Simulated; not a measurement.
The numbers below are computed, except where a source is named.
Kinetic energies: the exact non-interacting value of the Kohn-Sham orbitals and orbital-free approximations, as 100 (|E| - |E exact|)/|E exact|, negative where the magnitude is too small. Species: Se23+ [Ne] 3s1; Lr+ [Rn] 5f14 7s2; Mc [Rn] 5f14 6d10 7s2 7p3; Re [Xe] 4f14 5d5 6s2; Ga29+ [He]. Code: a radial shooting solver on a logarithmic mesh with Libxc functionals. Model: non-relativistic Kohn-Sham, exchange-only LDA, spin-polarised, spherical densities, point nucleus. Every spin shell is full or empty, so the densities are truly spherical. Functionals are evaluated on that one density, not self-consistently.

functional	Se23+	Lr+	Mc	Re	Ga29+
exact (hartree)	2062.56	33540.2	43563.9	15772.7	939.017
Thomas-Fermi	-6.49	-4.24	-4.10	-4.75	-8.34
TF + vW	+49.81	+28.24	+27.20	+31.43	+91.66
LC94	+0.45	+0.04	+0.03	-0.02	+2.26
APBEK	+0.53	+0.05	+0.04	+0.01	+2.11
Perdew 92	-0.22	-0.63	-0.62	-0.72	+2.79
Pearson	-1.11	-0.76	-0.74	-0.89	-2.31
LKT	+28.42	+14.47	+13.88	+16.27	+62.63
PG1	+23.07	+11.25	+10.78	+12.68	+55.31
DePristo-Kress	+0.41	-0.20	-0.21	-0.23	+2.96

Run times: 5 timed runs behind this took 0.14 to 0.73 s of wall time each (median 0.61 s), on one thread (processor not recorded).
